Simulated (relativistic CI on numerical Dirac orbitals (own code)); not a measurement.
What each ingredient does to the levels of Pa4+

Base calculation: Dirac-Coulomb-Breit CI, orbitals from a KLI potential per configuration, model QED (radiative potential, 1s self-energy scaled to tabulated hydrogen-like ionisation energies), valence Slater integrals scaled by 0.85, P86 correlation energy added to each configuration.

Configuration list (outside the closed core [Xe] 4f14 5d10 6s2): 5f 6p6, 6p6 6d, 6p6 7s, 5f 6p5 6d, 6p6 7p, 6p6 5g, 5f2 6p5, 6p6 7d, 6p6 8s, 6p6 6f, 6p6 8p, 5f 6p5 6f, 5f 6p5 7s, 6p6 7f, 6p6 8d, 6p6 9s, 6p6 9p, 6p6 10s, 6p6 10p, 5f 6p5 7p, 5f 6p5 7d, 5f 6p5 8s, 5f 6p5 8p. Double excitations out of closed p, d and f shells are left out; levels of such configurations are missing from the list, as are those of other unlisted configurations, and high levels can miss mixing partners.

Variants: (1) self-excluded LDA correlation estimate; (2) Slater integrals left unscaled; (3) non-relativistic limit; (4) one mean potential for all configurations. Shifts of the energy above 5f 6p6 2F°_5/2, in cm⁻¹, for the lowest level and the first level of each name with at least 55 % of one term (blank where a level changes its place among those of its configuration and J or its character, or is not in the variant):

```csv
Level,Base,Δ(1),Δ(2),Δ(3),Δ(4)
5f 6p6 2F°_5/2,0.0,0.0,0.0,0.0,0.0
5f 6p6 2F°_7/2,5430.1,+0.2,-12.1,-5430.1,-149.0
6p6 6d 2D_3/2,43792.5,+85.0,-749.2,+45549.9,+325.3
6p6 6d 2D_5/2,50273.9,+85.1,-672.0,+39068.5,+394.6
6p6 7s 2S_1/2,79503.5,+106.8,+136.1,+81973.2,+1235.8
6p6 7p 2P°_1/2,124007.0,+1006.6,+207.4,,+2021.2
5f2 6p5 4G°_5/2,129008.0,-327.8,-3056.2,-48652.3,+4557.9
5f2 6p5 4G°_7/2,132389.1,-327.8,-2788.8,-52033.5,+4411.8
5f2 6p5 4G°_9/2,136322.1,-327.8,-2529.6,-55966.4,+4186.2
5f2 6p5 4I°_13/2,139947.7,-327.8,-1686.4,-52602.7,+4273.8
6p6 7p 2P°_3/2,139954.9,+926.5,+85.3,,+2058.8
5f2 6p5 4G°_11/2,140617.0,-327.8,-2041.8,,+4078.6
5f2 6p5 4D°_1/2,140761.2,-328.3,-1339.2,-51448.7,+4481.7
5f2 6p5 4I°_15/2,141464.2,-327.7,-1914.5,-54119.2,+3970.9
5f2 6p5 2H°_11/2,147777.3,-327.8,-554.5,,+4138.4
5f2 6p5 4H°_13/2,152183.5,-327.7,-77.2,,+4005.8
5f2 6p5 2K°_15/2,154269.4,-329.4,+684.2,-49665.9,+4105.9
5f 6p5 6d 4G_5/2,160917.8,-256.1,-3527.1,-3882.2,-306.7
5f2 6p5 2I°_13/2,166314.3,-329.5,+2589.8,,+4196.8
5f 6p5 6d 4G_7/2,166338.0,-256.1,-3122.4,-9302.5,-352.4
5f 6p5 6d 4D_1/2,169882.9,-257.8,-2134.6,-7780.7,-405.9
5f 6p5 6d 4G_9/2,172027.7,-256.2,-2744.3,-14992.2,-433.5
```

At this charge configurations can still be misplaced by up to about 7 % of their energy. Levels and lines within the n = 5 or 6 shells can be off by up to 10 % or somewhat more, and those that change n by about 2 %, since core polarisation is missing. Levels that differ in their count of f electrons can be misplaced by several ten thousand cm⁻¹, since the correlation energy of f electrons is missing or only estimated; rates across such gaps can be off by orders of magnitude.

Ionisation energy from the two ground configurations alone: base 44.61 eV; self-excluded LDA correlation estimate 44.85 eV. The NIST ASD value (theoretical) is 44.3 eV.

LS names give the leading component of a level, which can be under half, so a name can repeat, a term be missing and a line seem to break the LS rules.

Time and hardware: 5 timed runs behind this took 1.6 to 5.4 s of wall time each (median 5.4 s), on one thread of Intel Xeon Platinum 8259CL (Skylake/Cascade Lake). The hosts were shared with other jobs.
